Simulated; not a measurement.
Family: Si29H36 with surface Si-H replaced by Si-CH3. Isolated molecules, 0 K electronic values unless said otherwise. Each species was relaxed from one start; no search for lower structures was made at this level. All members: neutral, multiplicity 1. Level: PBE0-D3(BJ)/def2-SVP // PBE-D3(BJ)/def2-SVP.  The removal energy is E(N − 1 electrons) − E(N electrons) at the parent's geometry; ε(HOMO) is measured against the vacuum level.

```
species                                                         −ε(HOMO) (eV)  vertical ionisation energy (Delta-SCF) (eV)
--------------------------------------------------------------  -------------  -------------------------------------------
Si29H24(CH3)12 nanodot, groups spread as far apart as possible           6.73                                         7.57
Si29H27(CH3)9 nanodot, groups spread as far apart as possible            6.78                                         7.64
Si29H30(CH3)6 nanodot, groups spread as far apart as possible            6.89                                         7.76
Si29H35(CH3)1 nanodot, groups spread as far apart as possible            7.10                                         8.00
Si29H36 nanodot                                                          7.17                                     withheld
```

### Question
Fit vertical ionisation energy (Delta-SCF) = a + b·x to the 4 complete rows by least squares, with x = −ε(HOMO) in eV. Give a, b and the rms residual, and predict the withheld value.

### Answer
Means of the 4 rows: x̄ = 6.875, ȳ = 7.7425 eV. Σ(x − x̄)² = 0.0809 and Σ(x − x̄)(y − ȳ) = 0.09295, so b = 1.149 and a = ȳ − b·x̄ = -0.157 eV. The rms residual is 0.004 eV. At x = 7.17 the line gives 8.08 eV, outside the range of the fitted rows. The run for Si29H36 nanodot gave 8.06 eV, so the line is off by 0.02 eV, more than twice the rms residual.

Codes: unnamed code.
